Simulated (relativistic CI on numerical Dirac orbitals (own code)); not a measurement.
## Cf¹³⁺: q coefficients and field-shift factors

These numbers are calculated, not measured: Dirac-Coulomb-Breit CI, orbitals from a KLI potential per configuration, derivatives by finite differences, unscaled Slater integrals, QED left out (own radial code, finite nucleus).

Configuration list (outside the closed core [Xe] 4f14 5d10): 5f³6s²6p², 5f²6s6p⁴, 5f6s²6p³7s. The list is cut by size and lacks configurations that can hold low levels.

With x = (α/α₀)² − 1 an excitation energy changes as ω = ω₀ + qx; K = 2q/ω₀ is the relative enhancement. Terms are leading LS components, so labels can repeat. The field-shift factor is F = δν/δ⟨r²⟩ for the transition from the lowest level.

Lowest level 5f³6s²6p² ⁴I°9/2.

| Level | ω₀ (cm⁻¹) | q (cm⁻¹) | K | F (GHz/fm²) |
| --- | --- | --- | --- | --- |
| 5f³6s²6p² ⁴I°11/2 | 17670.2 | 15710 | 1.78 | 4.32 |
| 5f³6s²6p² ⁴F°3/2 | 18943.3 | 773.8 | 0.0817 | 0.906 |
| 5f³6s²6p² ⁴G°5/2 | 28392.0 | 4877 | 0.344 | 1.62 |
| 5f³6s²6p² ²G°9/2 | 30107.7 | 13250 | 0.88 | 5.01 |
| 5f³6s²6p² ⁴I°13/2 | 30755.7 | 21730 | 1.41 | 6.81 |
| 5f³6s²6p² ⁴F°5/2 | 35081.7 | 15390 | 0.878 | 4.52 |
| 5f³6s²6p² ⁶P°3/2 | 35640.1 | 15460 | 0.868 | 5.35 |
| 5f³6s²6p² ²G°7/2 | 36700.1 | 15540 | 0.847 | 5.59 |
| 5f³6s²6p² ⁴I°15/2 | 40546.0 | 23090 | 1.14 | 7.85 |
| 5f³6s²6p² ⁴G°7/2 | 42237.8 | 18560 | 0.879 | 5.2 |
| 5f³6s²6p² ²K°13/2 | 49336.6 | 24510 | 0.994 | 8.66 |
| 5f³6s²6p² ²H°11/2 | 50029.7 | 20770 | 0.83 | 7.58 |
| 5f³6s²6p² ⁴F°9/2 | 50077.9 | 25970 | 1.04 | 8.27 |

At this charge energies of transitions that change n are usually good to better than 1 %, and those within a shell (Δn = 0) to a few per cent. Terms inside the open d or f shell come out 10 to 20 % too wide with unscaled integrals. Levels and lines within the n = 5 or 6 shells can be off by up to 10 % or somewhat more, and those that change n by about 2 %, since core polarisation is missing.
